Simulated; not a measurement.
`[AlH2][NH][SiH2]Cl` + `C=NC(=C)F` → `C=N[SiH2]Cl` + `C=C(F)[NH][AlH2]`  (formal exchange of groups at the Si–N bond)

Computed with an electronic-structure code on PBE0-D4/def2-TZVP structures; ΔE is electronic, products minus reactants. CCSD(T)/CBS is the MP2 limit (def2-TZVPP, def2-QZVPP) plus CCSD(T) − MP2 in def2-TZVPP, frozen cores. DFT in def2-TZVPP. B3LYP here is the variant with VWN-RPA as its local correlation; programs differ in this. One conformer a species, not always the lowest.

```csv
level,ΔE (kJ/mol),difference from CCSD(T)/CBS
PBE-D4,26.7,-5.3
PBE0-D4,26.5,-5.5
B3LYP-D4,25.8,-6.2
ωB97M-V,24.4,-7.6
B2PLYP,27.3,-4.7
PBE,26.8,-5.2
r2SCAN,28.3,-3.7
PBE0,26.5,-5.5
B3LYP,26.0,-6.0
MP2/def2-TZVPP,29.2,-2.8
SCS-MP2/def2-TZVPP,28.7,-3.3
CCSD(T)/def2-TZVPP,31.7,-0.3
HF/def2-QZVPP,23.4,-8.6
SCS-MP2/def2-QZVPP,29.1,-2.9
MP2/CBS(def2),29.5,-2.5
CCSD/CBS(def2),29.8,-2.2
CCSD(T)/CBS,32.0,0
```

Largest T1 diagnostic among the species: 0.013.

In def2-TZVPP, CCSD(T) changes the Hartree–Fock value by +8.8 kJ/mol (the triples alone add +2.2 kJ/mol) and MP2 changes it by +6.2 kJ/mol.

CCSD(T)/CBS has its own doubt, a few kJ/mol and more with outer-core shells, so smaller differences from it don't rank the levels.

Wall times of runs on species here (8 to 10 atoms): PBE-D4/def2-TZVPP single point (4 runs), 1.7 to 4.6 s each on 2 to 4 threads; PBE0-D4/def2-TZVP vibrational analysis (3 runs), 2 to 3.1 min each on 2 threads. They ran on various Arm Neoverse and Intel Xeon processors. The hosts were shared, and the program was a development build.
